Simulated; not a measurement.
Relaxation of Ge₂H₈ (10 atoms, charge 0, multiplicity 1), to a largest force component of 0.03 eV/Å in at most 50 steps.

Computed with an electronic-structure code, RKS PBE0-D4/def2-SVP.

```xyz
10
Properties=species:S:1:pos:R:3
Ge 0.200 -0.042 0.166
Ge 0.160 -0.030 2.570
H -1.132 -0.684 3.091
H 1.352 -0.831 3.131
H 0.243 1.412 3.110
H 1.674 -0.088 -0.285
H -0.442 1.228 -0.419
H -0.521 -1.280 -0.396
H -2.487 0.198 0.733
H -2.350 0.116 1.434
```

Problem. Where does it end, and by what steps?

Solution. It converged. The force dipped under the threshold on the way, but the program's further checks kept it going. After 20 steps the energy has fallen by 0.163 eV; H10 moved furthest, 0.81 Å.

```csv
step,energy less start (eV),largest force component (eV/Å),accepted
0,0.0000,1.625,yes
1,-0.1114,0.106,yes
2,-0.1415,0.144,yes
3,-0.1298,0.684,no
4,-0.1472,0.049,yes
5,-0.1520,0.065,yes
6,-0.1229,0.326,no
7,-0.1547,0.027,yes
8,-0.1572,0.045,yes
9,-0.1590,0.063,yes
10,-0.1597,0.039,yes
11,-0.1607,0.016,yes
12,-0.1612,0.067,yes
13,-0.1615,0.031,yes
14,-0.1619,0.004,yes
15,-0.1600,0.419,no
16,-0.1626,0.065,yes
17,-0.1625,0.212,no
18,-0.1630,0.076,yes
19,-0.1627,0.057,no
20,-0.1633,0.010,yes
```

```xyz
10
Properties=species:S:1:pos:R:3
Ge 0.364 -0.009 0.206
Ge 0.372 -0.014 2.628
H -1.050 -0.240 3.173
H 1.283 -1.135 3.159
H 0.892 1.333 3.163
H 1.805 0.121 -0.321
H -0.465 1.170 -0.335
H -0.238 -1.321 -0.330
H -3.154 0.177 0.539
H -3.113 -0.081 1.254
```

Whether the end is a true minimum wasn't checked by a vibrational analysis.

Time of the run: 53 s on 2 threads of Arm Neoverse V2, with other jobs on the host, peak memory 0.25 GiB.
